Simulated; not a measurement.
Values are calculated unless marked as measured or tabulated.
Task: The mean radii <r> (bohr) of the occupied orbitals of an atom or ion are listed with their occupations. Code: a radial shooting solver on a logarithmic mesh with Libxc functionals. Model: scalar-relativistic Kohn-Sham, SCAN, spin-polarised, spherical densities, finite nucleus; meta-GGA in the generalised Kohn-Sham scheme; Fermi nuclear charge, rms radius of each element as measured or else 0.836 A^(1/3) + 0.57 fm.

orbital  occ.      <r>
1s up       1  0.01529
1s down     1  0.01529
2s up       1  0.06428
2s down     1  0.06428
2p up       3  0.05882
2p down     3  0.05882
3s up       1   0.1658
3s down     1   0.1658
3p up       3   0.1684
3p down     3   0.1684
3d up       5   0.1529
3d down     5   0.1529
4s up       1   0.3631
4s down     1   0.3631
4p up       3   0.3880
4p down     3   0.3880
4d up       5   0.4062
4d down     5   0.4062
4f up       7   0.4178
4f down     7   0.4177
5s up       1   0.7898
5s down     1   0.7908
5p down     3   0.8944
5p up       3   0.8941
5d up       5    1.116
5d down     5    1.108
6s up       1    1.872
6s down     1    1.839
6p up       2    2.240

Name the element and its charge. Open shells, if any, are filled with parallel spins first.

Result: Z = 85, astatine, charge +3: At3+ in [Hg] 6p2. The 1s radius gives Z: for a bare nucleus <r> = (2 gamma + 1)/(2Z) with gamma = sqrt(1 - (Z/c)^2), 0.01511 bohr for Z = 85, and screening makes it slightly larger (0.01529 here). The occupations add up to 82, and the charge is Z minus that.

The calculation behind this took 0.46 s of wall time on one thread (processor not recorded).
